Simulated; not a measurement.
Reactions of `O[SiH2]O[SiH](Cl)Cl`.

Calculated with an electronic-structure code (gas phase, PBE0-D4/def2-TZVP geometries, no zero-point term in ΔE). CBS: MP2 limit from def2 TZ/QZ plus the TZ coupled-cluster correction, frozen cores. This one scheme is used for every species. For Ge outer-core shells are correlated without core-valence functions, which leaves a few kJ/mol of doubt a bond. Scalar relativity is left out up to krypton. Each species was taken in one conformer, which may not be the lowest.

Task: Order these by ΔE at CCSD(T)/CBS, lowest first. (Best estimate.)
A. `O[SiH2]O[SiH](Cl)Cl` + `O[SiH](O)[NH][GeH3]` → `O[SiH2]N[SiH](O)O` + `Cl[SiH](Cl)[O][GeH3]`
B. `O[SiH2]O[SiH](Cl)Cl` + `CC(=S)[O][GeH3]` → `Cl[SiH](Cl)[O][GeH3]` + `CC(=S)O[SiH2]O`
C. `O[SiH2]O[SiH](Cl)Cl` + `N[SiH3]` → `O[SiH2]N[SiH3]` + `O[SiH](Cl)Cl`
D. `O[SiH2]O[SiH](Cl)Cl` + `FC(F)(F)[O][GeH3]` → `FC(F)(F)O[SiH](Cl)Cl` + `O[SiH2][O][GeH3]`
E. `O[SiH2]O[SiH](Cl)Cl` + `C=C[SiH2][S][GeH3]` → `C=C[SiH2]S[SiH](Cl)Cl` + `O[SiH2][O][GeH3]`
F. `O[SiH2]O[SiH](Cl)Cl` + `C=COCC` → `O[SiH2]O[SiH2]Cl` + `C=C(Cl)OCC`

Result: B (+8.3 kJ/mol), A (+16.4 kJ/mol), D (+34.3 kJ/mol), C (+52.2 kJ/mol), E (+73.7 kJ/mol), F (+169.0 kJ/mol).

Largest T1 diagnostic: 0.015, for `CC(=S)[O][GeH3]`.

Wall times of runs on species here: PBE0-D4/def2-TZVP vibrational analysis (9 runs), 15 s to 4.2 min each. They ran on 2 to 4 threads of various AMD EPYC, Arm Neoverse and Intel Xeon processors (where recorded), plus one NVIDIA H100 GPU for 2 of the runs. Some shared hosts and GPUs; development build.
